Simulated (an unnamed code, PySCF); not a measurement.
Gas-phase reaction (SMILES): OB(O)Cl [chloroboronic acid] + [H][H] (H2) -> OBO [boronic acid] + Cl (HCl); hydrogen cleaves one B-Cl bond, a model of a ligand-exchange step.

Geometries: B3LYP-D3(BJ)/def2-TZVP minima from the unnamed code, one conformer each, not searched for the lowest. Correlated levels leave the core frozen unless marked. No spin-orbit coupling. Non-relativistic. Basis-set limits of correlation are two-point, X^-3; Hartree-Fock from the larger set. Thermal terms are rigid-rotor harmonic-oscillator values from B3LYP-D3(BJ) frequencies (unnamed code or PySCF) at 298.15 K and 1 atm. 1 Eh = 627.5095 kcal/mol.

| species | E, CCSD(T)/CBS(cc-pV(T+d)Z,cc-pV(Q+d)Z) (unnamed code) (Eh) | E, r2SCAN-D4/def2-TZVPD (unnamed code + dftd4) (Eh) | H - E (Eh) | G - E (Eh) |
|---|---|---|---|---|
| OB(O)Cl | -636.26434 | -636.82488 | 0.04002 | 0.00784 |
| [H][H] (H2) | -1.17450 | -1.17100 | 0.01336 | -0.00144 |
| OBO | -177.04392 | -177.19061 | 0.04694 | 0.01791 |
| Cl (HCl) | -460.37849 | -460.78611 | 0.01000 | -0.01120 |

**Question.** Work out ΔE and ΔH, ΔG, ΔS and the equilibrium constant at 298.15 K at the first level, then ΔH at the second.

**Answer.** 
1. ΔE = [(-177.04392) + (-460.37849)] - [(-636.26434) + (-1.17450)] = 0.01643 Eh = 10.3 kcal/mol at CCSD(T)/CBS(cc-pV(T+d)Z,cc-pV(Q+d)Z).
2. The terms H - E add up to 0.00356 Eh, so ΔH = (0.01643 + (0.00356))×627.5095 = 12.5 kcal/mol.
3. The terms G - E add up to 0.00031 Eh, so ΔG = 10.5 kcal/mol, and ΔS = (0.00356 - (0.00031))×627509.5/298.15 = 6.8 cal/(mol K).
4. log10 K = -ΔG/(RT ln 10) = -7.7, with RT ln 10 = 1.3642 kcal/mol.
5. At r2SCAN-D4/def2-TZVPD the same steps give ΔE = 12.0 and ΔH = 14.3 kcal/mol, both higher than at the first level.
6. These values are not checked against measurement here, since the tables used lack a sound gas-phase enthalpy of formation for at least one species.
